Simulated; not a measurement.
Total energies of Ag(CO)Br (AgCBrO) from the program at r2SCAN-D4/def2-TZVPD, gas phase (1 Eh = 27.2114 eV = 2625.5 kJ/mol). The reference geometry is relaxed at PBE0-D4/def2-SVP.

```xyz
4

Ag    0.5255    0.4027    0.2028
C    -1.0106   -0.7795   -0.3501
O    -1.8654   -1.4358   -0.6786
Br    2.3505    1.8125    0.8258
```

| state | geometry | energy (Eh) |
| --- | --- | --- |
| charge 0 singlet | reference | -2834.57076 |
| charge -1 doublet | reference | -2834.59368 |
| free Ag atom (doublet) | – | -147.01662 |
| free C atom (triplet) | – | -37.83299 |
| free O atom (triplet) | – | -75.05928 |
| free Br atom (doublet) | – | -2574.09289 |

In the def2 sets Ag takes a core potential; there is no spin–orbit coupling.

(1) Work out the vertical electron affinity, to the doublet.

(2) What is the binding energy per atom against free atoms?

(1) E(charge 0 singlet) − E(charge -1 doublet) = -2834.57076 − (-2834.59368) = 0.02292 Eh = 0.62 eV.

(2) Atoms: 1 × (-147.01662) + 1 × (-37.83299) + 1 × (-75.05928) + 1 × (-2574.09289) = -2834.00178 Eh. Binding: -2834.00178 − (-2834.57076) = 0.56898 Eh = 15.48 eV, or 3.87 eV for each of 4 atoms (no zero-point energy, no counterpoise term).

At r2SCAN-D4/def2-TZVPD the highest occupied level of the charge -1 doublet lies above zero (up to 2.01 eV). By energy differences its removal costs 0.62 eV (vertical, to the charge 0 singlet, at r2SCAN-D4/def2-TZVPD); a positive level beside a positive removal energy at the same level points to self-interaction error.

Of two timed runs behind this (r2SCAN-D4/def2-TZVPD single point; inputs of 4 atoms), the shorter took 3.1 s of wall time and the longer 28 s, on 4 threads of Arm Neoverse V2. Launch command: `dft run in.yaml --threads 4 --pin off --events-out ev --progress --plain --max-ram 3916MiB`. The hosts were shared, so the times are rough. The program was a development build.
